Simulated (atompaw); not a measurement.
# Plane-wave convergence, PAW (atompaw) potential for americium (Am)

atompaw 4.2.0.5 input, output lines left out:

```
Am 95
GGA-PBE scalarrelativistic loggrid 2001 logderivrange -4 5 226
7 7 6 5 0 0
7 1 0
6 2 0
5 3 7
0 0 0
c
c
c
c
c
c
v
c
c
c
c
v
v
c
c
c
v
c
v
3
3.00 2.25 2.45 2.20
y
2.5
n
n
y
1.85
n
y
0.55
n
custom rrkj vanderbiltortho sinc
4 -0.5 troulliermartins
2.55
2.55
2.25
2.75
3.00
3.00
1.30
3.00
```

The pseudo-atom Hamiltonian at the reference potential is diagonalised in spherical Bessel functions j_l(qr) that vanish at 20 bohr, with q² up to the cutoff. All-electron valence levels (Ry): 7s -0.2850, 6p -1.6801, 7p -0.0688, 6d -0.0864, 5f -0.1859.

Question: How do the lowest levels (Ry) of each channel move with the cutoff, and are there ghosts?

Answer:

```tsv
cutoff (Ry)	s #1	s #2	s #3	p #1	p #2	d #1	f #1	f #2	Σ f·Δε (mRy)
8	-0.3521	-0.0060	0.1075	-1.6519	-0.0563	-0.0843	0.0958	0.2081	2275.5
12	-4.9332	-0.2795	0.0022	-1.6749	-0.0642	-0.0863	0.0958	0.2081	2014.6
21	-7.8839	-0.2848	0.0017	-1.6799	-0.0686	-0.0864	0.0958	0.2081	1973.5
30	-7.8994	-0.2849	0.0017	-1.6801	-0.0687	-0.0864	0.0958	0.2080	1971.9
45	-7.9397	-0.2850	0.0016	-1.6802	-0.0687	-0.0864	0.0907	0.1012	1935.8
55	-7.9430	-0.2850	0.0016	-1.6802	-0.0687	-0.0864	-0.0893	0.0960	675.9
70	-7.9432	-0.2850	0.0016	-1.6802	-0.0687	-0.0864	-0.1759	0.0959	69.4
100	-7.9432	-0.2850	0.0016	-1.6802	-0.0687	-0.0864	-0.1845	0.0959	9.2
120	-7.9432	-0.2850	0.0016	-1.6802	-0.0687	-0.0864	-0.1855	0.0959	2.8
180	-7.9432	-0.2850	0.0016	-1.6802	-0.0687	-0.0864	-0.1858	0.0959	0.6
230	-7.9432	-0.2850	0.0016	-1.6802	-0.0687	-0.0864	-0.1858	0.0959	0.3
400	-7.9432	-0.2850	0.0016	-1.6802	-0.0687	-0.0864	-0.1858	0.0959	0.0
```

Result: ghost state, extra bound levels that the all-electron valence spectrum of the same l lacks: s at -108.1 eV (a true bound ghost makes a file unfit for plane-wave use); 10 mRy is reached at 100 Ry and 1 mRy at 180 Ry.

Run time: the atompaw run behind this needed 11 s of wall time on one thread (processor not recorded).
